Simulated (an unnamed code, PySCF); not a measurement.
Sn(H)(F)2(OMe) (CH4F2OSn), SMILES [O]([SnH]([F])[F])C. Atoms are numbered in the order given.

```xyz
9

Sn     0.3453     0.1542     0.3371
F      0.5400     1.6943    -0.8198
F      0.8280    -1.3145    -0.8284
O     -1.5631    -0.0297     0.7626
C     -2.5356    -0.1164    -0.2683
H      1.3419     0.2463     1.7075
H     -2.3803    -0.9976    -0.9167
H     -3.5223    -0.2136     0.2124
H     -2.5507     0.7863    -0.9056
```

The structure is a stationary point at B3LYP-D3(BJ)/def2-SVP. The structure was generated by enumeration; whether it is a known compound was not checked. The def2 effective core potentials stand for the cores of Sn; spin–orbit coupling is left out. The values are those of a single conformer.

Two levels are set side by side: PBE-D3(BJ)/def2-SVP (unnamed code) and B3LYP-D3(BJ)/def2-SVP (unnamed code). Each level has its own optimised geometry; the coordinates shown are those of the second. Frequencies come from the Hessian of PySCF at each geometry. Differences are taken from unrounded values.

```
quantity                            B3LYP-D3(BJ)  PBE-D3(BJ)  PBE-D3(BJ) minus B3LYP-D3(BJ)
----------------------------------  ------------  ----------  -----------------------------
mean bond length (Å)                       1.533       1.545                          0.012
bond Sn1–F2 (Å)                            1.936       1.951                          0.015
bond Sn1–F3 (Å)                            1.936       1.951                          0.015
bond Sn1–O4 (Å)                            1.964       1.985                          0.021
bond O4–C5 (Å)                             1.420       1.425                          0.005
bond Sn1–H6 (Å)                            1.697       1.712                          0.015
bond C5–H7 (Å)                             1.105       1.114                          0.009
bond C5–H8 (Å)                             1.102       1.110                          0.008
bond C5–H9 (Å)                             1.105       1.114                          0.009
highest harmonic wavenumber (cm⁻¹)          3100        3035                            -65
mean harmonic wavenumber (cm⁻¹)             1087        1052                            -34
zero-point energy (kcal/mol)               32.62       31.60                          -1.02
```

Exact exchange shortens and stiffens bonds; PBE has none. Differences between two approximate levels are no errors against the true value.
